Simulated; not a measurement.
Reactions of `O=C[Te][SiH2][AlH2]`.

Gas-phase electronic energies from the program, PBE0-D4/def2-TZVP geometries. CCSD(T)/CBS adds triple-zeta CCSD(T) − MP2 to the extrapolated MP2 energy (def2 sets, frozen cores). This one scheme is used for every species, atoms too. DFT in def2-TZVPP. No spin–orbit coupling; open shells (•) take unrestricted orbitals. Spin–orbit coupling would lower the free atoms: a little for Al, C, O, Si; strongly for Te. Elements past krypton have def2 core potentials. Bonds to Te are less sure, by a few kJ/mol each and by 10 to 20 or more in all where they break to atoms, as the def2 sets lack core-valence functions. One conformer a species, not always the lowest. Close contacts that the SMILES don't draw, and that count in the energies: Al···Te 2.86 Å in `O=C[Te][SiH2][AlH2]`; H···Al 1.86 Å in `N[SiH2]B[CH2][AlH2]`.

| reaction | r2SCAN-D4 (kJ/mol) | CCSD/CBS(def2) (kJ/mol) | B2PLYP (kJ/mol) | ωB97M-V (kJ/mol) |
| --- | --- | --- | --- | --- |
| `O=C[Te][SiH2][AlH2]` + SiH₄ → `O=C[Te][SiH3]` + `[AlH2][SiH3]` | 34 | 26 | 22 | 31 |
| `O=C[Te][SiH2][AlH2]` + `C[SiH2]N` → `C[SiH2][NH][AlH2]` + `O=C[Te][SiH3]` | -73 | -84 | -91 | -83 |
| `O=C[Te][SiH2][AlH2]` → Al• + C• + 5 H• + O• + Si• + Te• | 3105 | 3026 | 3023 | 3066 |
| `O=C[Te][SiH2][AlH2]` + H₂ → `O=C[TeH]` + `[AlH2][SiH3]` | 75 | 61 | 53 | 65 |
| `O=C[Te][SiH2][AlH2]` + H₂ → `O=C[Te][SiH3]` + `[AlH3]` | 26 | 8 | 1 | 10 |
| `O=C[Te][SiH2][AlH2]` + CH₃NH₂ → `CN[SiH2][AlH2]` + `O=C[TeH]` | 64 | 55 | 48 | 56 |
| `O=C[Te][SiH2][AlH2]` + `BN` → `B[NH][AlH2]` + `O=C[Te][SiH3]` | -42 | -56 | -62 | -53 |
| `O=C[Te][SiH2][AlH2]` + PH₃ → `[AlH2][SiH2]P` + `O=C[TeH]` | 68 | 63 | 58 | 67 |
| `O=C[Te][SiH2][AlH2]` + H–F → `F[SiH2][AlH2]` + `O=C[TeH]` | -23 | -32 | -44 | -31 |
| `O=C[Te][SiH2][AlH2]` + `CB[SiH2]N` → `N[SiH2]B[CH2][AlH2]` + `O=C[Te][SiH3]` | -46 | -35 | -41 | -48 |

**Question.** Give the CCSD(T)/CBS values in the same order. (Estimate.)

**Answer.** Computed: 32, -78, 3096, 73, 18, 63, -49, 70, -19, -39 kJ/mol.

Largest T1 diagnostic: 0.018, for Al•.

Wall times of runs on species here (2 to 14 atoms): PBE0-D4/def2-TZVPP single point (19 runs), 0.05 to 4.6 s each; r2SCAN-D4/def2-TZVPP single point (19 runs), 0.2 to 7.5 s each; B97M-V/def2-TZVPP single point (15 runs), 0.15 to 14 s each; PBE0-D4/def2-TZVP relaxation (19 runs), 0.15 s to 2.5 min each; CCSD(T)/def2-TZVPP single point (19 runs), 0.1 s to 14 min each; PBE0-D4/def2-TZVP vibrational analysis (15 runs), 0.15 s to 3.6 min each. They ran on 2 to 4 threads of various Arm Neoverse and Intel Xeon processors (where recorded). Some hosts were shared, and the program was a development build.
